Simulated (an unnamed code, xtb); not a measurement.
**Isomers of C3H10GeOSi in order of energy**

7 gas-phase structures of C3H10GeOSi, from a drawn sample of its isomers (lower ones may exist). Each was relaxed with GFN2-xTB; where two conformers were screened, the lower at r2SCAN-D4/def2-SVP is listed:

A. `[SiH3][O][GeH]1[CH2]C[CH2]1`, a singlet
B. `C=C(C)[SiH2][O][GeH3]`, a singlet
C. `C=CC[SiH2][O][GeH3]`, a singlet
D. `C=[CH][GeH2][SiH2]OC`, a singlet
E. `C=[CH][GeH2][O][SiH2]C`, a singlet
F. `[GeH3][SiH2]OC1CC1`, a singlet
G. `[SiH3][O][GeH2][CH]1CC1`, a singlet

**Question.** Which do you expect lowest at r2SCAN-D4/def2-SVP, and how would the others follow?

**Answer.** Calculated order at r2SCAN-D4/def2-SVP: E (0.000), A (0.117), C (0.215), B (0.225), G (0.484), D (1.268), F (1.343) eV. Less than 1 kcal/mol parts C and B, so the order within that pair means little.

Energies above the lowest of each column, in eV; the last columns are at PBE-D3(BJ)/def2-SVP geometries and were run for some of them only (a dash: not run or not comparable):

```json
{"structure": "E", "GFN2-xTB": "0.599", "HF/STO-3G": "0.526", "r2SCAN-D4/def2-SVP": "0.000", "PBE-D3(BJ)/def2-SVP": "0.000", "CCSD(T)/def2-SVP + ΔMP2/def2-TZVPP": "0.000"}
{"structure": "A", "GFN2-xTB": "0.077", "HF/STO-3G": "0.000", "r2SCAN-D4/def2-SVP": "0.117", "PBE-D3(BJ)/def2-SVP": "0.051", "CCSD(T)/def2-SVP + ΔMP2/def2-TZVPP": "0.221"}
{"structure": "C", "GFN2-xTB": "0.255", "HF/STO-3G": "0.886", "r2SCAN-D4/def2-SVP": "0.215", "PBE-D3(BJ)/def2-SVP": "0.152", "CCSD(T)/def2-SVP + ΔMP2/def2-TZVPP": "0.277"}
{"structure": "B", "GFN2-xTB": "0.273", "HF/STO-3G": "0.754", "r2SCAN-D4/def2-SVP": "0.225", "PBE-D3(BJ)/def2-SVP": "0.181", "CCSD(T)/def2-SVP + ΔMP2/def2-TZVPP": "0.299"}
{"structure": "G", "GFN2-xTB": "0.000", "HF/STO-3G": "0.759", "r2SCAN-D4/def2-SVP": "0.484", "PBE-D3(BJ)/def2-SVP": "0.456", "CCSD(T)/def2-SVP + ΔMP2/def2-TZVPP": "0.650"}
{"structure": "D", "GFN2-xTB": "1.221", "HF/STO-3G": "1.250", "r2SCAN-D4/def2-SVP": "1.268", "PBE-D3(BJ)/def2-SVP": "–", "CCSD(T)/def2-SVP + ΔMP2/def2-TZVPP": "–"}
{"structure": "F", "GFN2-xTB": "0.528", "HF/STO-3G": "1.039", "r2SCAN-D4/def2-SVP": "1.343", "PBE-D3(BJ)/def2-SVP": "–", "CCSD(T)/def2-SVP + ΔMP2/def2-TZVPP": "–"}
```

CCSD(T)/def2-SVP + ΔMP2/def2-TZVPP puts E lowest of those it was run on; GFN2-xTB picks G, HF/STO-3G picks A. Flexible structures stand in one conformer each, not always the lowest. Frequencies (GFN2-xTB) were run for A, B, C, E, G alone. ΔMP2 is the change of the MP2 energy from the smaller to the larger basis.

Over these structures GFN2-xTB departs from r2SCAN-D4/def2-SVP by 0.314 eV on average once a common shift is removed. The r2SCAN-D4/def2-SVP energy: about 1.9 s on a shared host (unnamed code).

Hardware for the timed runs behind this: 4 threads of Arm Neoverse V2. The machines were shared with other jobs. The unnamed code was a development build.
